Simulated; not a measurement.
The gradient vanishes at this geometry of [AlH(NH2)]+.

```xyz
5

Al     0.9305     0.0000    -0.2194
H      2.4478     0.0000    -0.5772
N     -0.7476     0.0000     0.1763
H     -1.5076     0.0000    -0.5050
H     -1.1232     0.0000     1.1253
```
Charge +1, spin multiplicity 1.

Question: A frequency calculation with PBE/def2-TZVP, restricted follows. What does it show?

Answer: Minimum. Harmonic wavenumbers (cm⁻¹): 319, 365, 486, 671, 893, 1501, 2020, 3453, 3532.
